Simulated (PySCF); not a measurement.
**Two-component Hartree-Fock for Bh⁷⁶⁺ (bohrium, charge +76)**

Start: [Ar] 3d10 4s2 4p1; 4p1/2 filled at m_j = +1/2. Calculated with PySCF 2.14 in an even-tempered Gaussian basis (15 s from 17 bohr⁻², ratio 2.8; 14 p from 22 bohr⁻², ratio 2.8; 8 d from 39 bohr⁻², ratio 2.8; 4 f from 86 bohr⁻², ratio 3): generalised Hartree-Fock with the X2C-1e Hamiltonian and a Gaussian nucleus; one run each with spin-orbit coupling (SO) switched off, then screened by Boettger's factors.

| spinor shell | electrons | ε, spin-free (eV) | ε, screened SO (eV) | weight of nominal j (screened SO) | rms radius, screened SO (bohr) |
| --- | --- | --- | --- | --- | --- |
| 1s1/2 | 2 | -175600.8 | -175376.3 | 1.000 | 0.0118 |
| 2s1/2 | 2 | -39438.9 | -39365.2 | 1.000 | 0.0482 |
| 2p1/2 | 2 | -31921.8 | -38352.8 | 1.000 | 0.0397 |
| 3s1/2 | 2 | -14187.2 | -14161.8 | 1.000 | 0.123 |
| 3p1/2 | 2 | -12114.6 | -13715.7 | 1.000 | 0.115 |
| 3p3/2 | 4 | -12114.6 | -11596.7 | 1.000 | 0.136 |
| 3d3/2 | 4 | -10732.0 | -10958.3 | 1.000 | 0.117 |
| 3d5/2 | 6 | -10732.0 | -10566.8 | 1.000 | 0.122 |
| 4s1/2 | 2 | -6906.0 | -6898.6 | 1.000 | 0.255 |
| 4p1/2 | 1 | -6191.2 | -6739.7 | 1.000 | 0.244 |

Where does 2p3/2 lie, and what is the 2p spin-orbit splitting (screened SO)?

At -29945.6 eV, 8407.3 eV above 2p1/2.

```tsv
quantity	spin-free	screened SO
E (hartree)	-35780.03101	-36043.55088
M_J	1/2	1/2
⟨J²⟩	1.172	0.750
⟨L²⟩	2.001	2.290
⟨S²⟩	0.750	1.039
```

Each row is a mean over spinors that exchange with the open shell spreads, by up to 13.757 eV (3p1/2).

Breit and QED terms are absent; they matter most for the inner s and p1/2 levels.

Densities and radii are taken from the X2C orbitals without a picture-change correction, which distorts them close to the nucleus.

Without spin-orbit coupling the j labels of p, d and f shells carry no meaning; the spin-free column gives the mean over the occupied spinors of each nl shell, and its ⟨J²⟩ belongs to a mixture of degenerate components.
